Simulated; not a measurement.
Reactions of `CC#[C][GeH2][OH]`.

Isolated molecules relaxed with PBE0-D4/def2-TZVP; ΔE leaves out vibrations. CBS: MP2 limit from def2 TZ/QZ plus the TZ coupled-cluster correction, frozen cores. This one scheme is used for every species. DFT in def2-TZVPP. For Ge outer-core shells are correlated without core-valence functions, which leaves a few kJ/mol of doubt a bond. Scalar relativity is left out up to krypton. Each species was taken in one conformer, which may not be the lowest.

| reaction | CCSD/CBS(def2) (kJ/mol) | B2PLYP (kJ/mol) | ωB97X-V (kJ/mol) | MP2/CBS(def2) (kJ/mol) | CCSD(T)/CBS(def2) (kJ/mol) |
| --- | --- | --- | --- | --- | --- |
| `CC#[C][GeH2][OH]` → `[CH3][GeH]1[CH]=[C]1O` | 136 | 139 | 123 | 134 | 129 |
| `CC#[C][GeH2][OH]` + `[SiH3][GeH3]` → `[OH][GeH2][SiH3]` + `CC#[C][GeH3]` | 14 | 13 | 13 | 14 | 14 |
| `CC#[C][GeH2][OH]` + `CO[SiH](O)[SiH3]` → `CO[SiH](O)[GeH2][OH]` + `CC#C[SiH3]` | -33 | -34 | -31 | -36 | -33 |
| `CC#[C][GeH2][OH]` + `C[SiH3]` → `[OH][GeH2][CH2][SiH3]` + `C#CC` | 26 | 34 | 29 | 26 | 25 |
| `CC#[C][GeH2][OH]` + `BN` → `CC#[C][GeH3]` + `NBO` | -89 | -88 | -88 | -87 | -88 |
| `CC#[C][GeH2][OH]` + NH₃ → `[NH2][GeH2][OH]` + `C#CC` | 13 | 15 | 14 | 17 | 15 |
| `CC#[C][GeH2][OH]` + `CCCS` → `[OH][GeH2][SH]` + `CC#CCCC` | -59 | -61 | -62 | -60 | -58 |
| `CC#[C][GeH2][OH]` → `CO[C]1=[CH][GeH2]1` | 211 | 209 | 191 | 215 | 204 |
| `CC#[C][GeH2][OH]` → `C#C[O][GeH2][CH3]` | 87 | 83 | 77 | 91 | 86 |
| `CC#[C][GeH2][OH]` → `C#C[CH](O)[GeH3]` | 169 | 172 | 165 | 176 | 167 |

Largest T1 diagnostic: 0.013, for `CO[C]1=[CH][GeH2]1`.

Wall-clock times of runs on species here (4 to 16 atoms): PBE0-D4/def2-TZVPP single point (21 runs), 0.46 to 6 s each on 2 to 4 threads, plus one NVIDIA H100 GPU for 2 of the runs; CCSD(T)/def2-TZVPP single point (21 runs), 1.6 s to 5.9 min each on 2 to 4 threads, plus one NVIDIA H100 GPU for 2 of the runs. They ran on various AMD EPYC, Arm Neoverse and Intel Xeon processors (where recorded). Some hosts and some GPUs were shared, and the program was a development build.
